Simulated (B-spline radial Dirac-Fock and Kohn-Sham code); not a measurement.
## Pa⁸⁴⁺: eigenvalues, ΔSCF and the reference

System: the Pa⁸⁴⁺ ion, [He] 2s2 2p3.

The density-functional columns are spherical, spin-unpolarised Dirac-Kohn-Sham results without Breit or QED terms: −ε is minus the orbital energy of the initial state and ΔSCF the difference of two total energies. The reference in the last column comes from Dirac-Fock energy differences between relaxed states, corrected for Breit and QED terms. All numbers are from a radial atomic solver, in eV; a selection of levels is shown. For the 1s level of heavy atoms much of the gap between ΔSCF and the reference is the Breit and QED part, -644.9 eV here; for other levels the error of the functional can be larger.

| level | LDA −ε | LDA ΔSCF | Dirac-Fock |
| --- | --- | --- | --- |
| K (1s) | 122873.4 | 123710.9 | 123043.5 |
| L1 (2s) | 30127.9 | 30335.6 | 30263.4 |
| L2,3 (2p) | 27102.8 | 27330.1 | 27271.1 |

Values without a named source are computed, but for edge energies of neutral atoms, which are taken from tables.
